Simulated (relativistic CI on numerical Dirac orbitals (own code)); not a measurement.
Radial Dirac CI calculation of Cu5+.

Command:

```sh
python run_levels.py task.json out
```

Input:

```
atom Cu  Z=29  charge=5  electrons=24
nucleus A=63  rms_radius_fm=3.8823
hamiltonian dirac-coulomb  breit=on  qed=on  c_scale=1
orbitals kli  potential=per-configuration
slater_scale 1
correlation none
mixing on
grid step=0.0125 r_max=24.8
scf mixing=0.4 start=green max_iterations=30 tolerance=2e-08 node_fill=0.05
configurations
  [Ar] 3d6
  [Ar] 3d5 4s
  [Ne] 3s2 3p5 3d7
end
```

Output:

```
SCF 1: [Ar] 3d6
 iter      energy (Ha)   residual   last orbital (Ha)
    1     -1628.262845   2.53e+00     -8.65363
    2     -1643.230911   1.07e+00     -5.61534
    3     -1646.084217   1.08e-01     -3.91642
    4     -1646.173234   8.69e-02     -4.13583
    5     -1646.187169   1.74e-02     -4.02389
    6     -1646.187659   3.68e-04     -3.99251
    7     -1646.187656   4.54e-04     -3.99061
    8     -1646.187679   2.99e-06     -3.99140
    9     -1646.187679   5.33e-06     -3.99141
   10     -1646.187679   4.46e-08     -3.99140
   11     -1646.187679   1.46e-08     -3.99140
SCF 2: [Ar] 3d5 4s
 iter      energy (Ha)   residual   last orbital (Ha)
    1     -1629.758998   2.43e+00     -3.88618
    2     -1642.234556   1.06e+00     -3.14442
    3     -1644.824538   8.98e-02     -2.67115
    4     -1644.882374   7.71e-02     -2.67681
    5     -1644.893387   1.72e-02     -2.62849
    6     -1644.893578   3.55e-04     -2.62035
    7     -1644.893574   6.15e-04     -2.61927
    8     -1644.893601   3.91e-05     -2.61946
    9     -1644.893600   1.03e-05     -2.61944
   10     -1644.893600   6.20e-07     -2.61944
   11     -1644.893600   2.15e-08     -2.61944
   12     -1644.893600   1.19e-10     -2.61944
SCF 3: [Ne] 3s2 3p5 3d7
 iter      energy (Ha)   residual   last orbital (Ha)
    1     -1624.812477   2.55e+00     -8.65363
    2     -1640.425473   1.06e+00     -5.57278
    3     -1643.252529   1.12e-01     -3.90040
    4     -1643.354261   9.01e-02     -4.12756
    5     -1643.369343   1.90e-02     -4.01337
    6     -1643.370049   6.23e-04     -3.98073
    7     -1643.370037   4.19e-04     -3.97822
    8     -1643.370058   9.99e-06     -3.97891
    9     -1643.370058   6.00e-06     -3.97893
   10     -1643.370058   8.79e-08     -3.97892
   11     -1643.370058   1.75e-08     -3.97892
orbital energies (Ha): 2s -43.2111  2p1/2 -38.3631  2p3/2 -37.6117  3s -8.1962  3p1/2 -6.6631  3p3/2 -6.5608  3d3/2 -4.0057  3d5/2 -3.9914
configuration averages (Ha): Dirac-Coulomb, Breit, QED
  3p6 3d6                      -1646.187679    0.678158    0.455484
  3p6 3d5 4s                   -1644.893600    0.679116    0.456249
  3p5 3d7                      -1643.370058    0.674130    0.455475
levels: no., configuration, term, J, E (cm-1), weight
   1 3p6 3d6                5D   4                0.0  1.00
   2 3p6 3d6                5D   3             1170.2  1.00
   3 3p6 3d6                5D   2             1963.0  1.00
   4 3p6 3d6                5D   1             2468.0  1.00
   5 3p6 3d6                5D   0             2714.0  1.00
   6 3p6 3d6                3H   6            32394.4  0.99
   7 3p6 3d6                3H   5            33027.9  0.97
   8 3p6 3d6                3H   4            33457.1  0.95
   9 3p6 3d6                3P   2            35429.8  0.99
  10 3p6 3d6                3F   4            37166.0  0.89
  11 3p6 3d6                3F   3            37857.6  0.93
  12 3p6 3d6                3F   2            38374.3  1.00
  13 3p6 3d6                3P   1            38761.1  0.99
  14 3p6 3d6                3P   0            39953.8  0.97
lowest total energy -1645.283342 Ha
end: converged
```

Against the reference input this run has: iteration limit 30. The reference run ends at -1645.283342 Ha with Breit and QED terms. The change (iteration limit 30) leaves the energy and the levels as they were.

Run time about 0.23 s of CPU on one thread of Neoverse-N1 (shared host).
